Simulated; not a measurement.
All-electron atom: Tm39+ in [Ar] 3d10 4s2 (the NIST ground configuration).

All-electron calculation, Dirac Kohn-Sham, BP86, spin-unpolarised, spherical densities, finite nucleus; Fermi nuclear charge, rms radius 5.2256 fm. Program: a radial shooting solver on a logarithmic mesh with Libxc functionals.

Energy parts (Ry):
| part | energy |
|---|---|
| total | -25274.2204 |
| kinetic | 28155.4587 |
| electron-nucleus | -58306.9437 |
| Hartree | 5323.3715 |
| exchange-correlation | -446.1070 |

Orbitals (lengths in bohr, moments of r in powers of bohr):
orbital  occ.  eigenvalue (Ry)       <r^4>  small-component weight
1s1/2       2        -4482.585   8.076e-07                6.69e-02
2s1/2       2        -862.0178   0.0001232                1.50e-02
2p1/2       2        -828.3676  0.00007503                1.51e-02
2p3/2       4        -755.9911   0.0001033                1.38e-02
3s1/2       2        -286.7663    0.004315                5.03e-03
3p1/2       2        -272.1604    0.003811                4.97e-03
3p3/2       4        -256.2560    0.004762                4.63e-03
3d3/2       4        -231.7970    0.003203                4.49e-03
3d5/2       6        -228.2642    0.003427                4.39e-03
4s1/2       2        -137.8148     0.06215                2.20e-03

The highest occupied level is 4s1/2 at -1875.1 eV. The density falls to 0.001 e/bohr^3 at r = 1.00 bohr. The electron density at the nucleus is 9.526e+05 e/bohr^3. For comparison, the ionisation energy in NIST's Atomic Spectra Database is 1889 eV (theoretical). In exact Kohn-Sham theory the highest level is minus the ionisation energy, but local and semilocal functionals leave it too shallow, through self-interaction and a potential that decays too fast; potentials with the right tail come closer. Summed over all electrons, <r^2> = 1.352 bohr^2, which gives a Langevin (diamagnetic) susceptibility term of -1.07 x 10^-6 cm^3/mol.

Run time: the calculation behind this took 0.09 s (wall time) on one thread (processor not recorded).
